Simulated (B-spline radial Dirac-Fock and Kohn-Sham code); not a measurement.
The computed values come from a radial atomic solver: multi-electron Dirac-Fock with separately optimised hole states, Breit and Lamb-shift corrections added in first order. Free atoms and ions in their tabulated ground configurations, energies from the vacuum level.

Q: Order these levels by binding energy, lowest first.
A. Yb⁴⁺ 3d5/2
B. Se⁵⁺ 2p3/2
C. Fr²⁺ 4p1/2
D. In⁵⁺ 3p1/2
E. Cs²⁺ 3p1/2
F. Sn⁷⁺ 3p1/2

A: D (788.5 eV), F (885.3 eV), C (1033.2 eV), E (1094.3 eV), B (1517.8 eV), A (1591.3 eV).
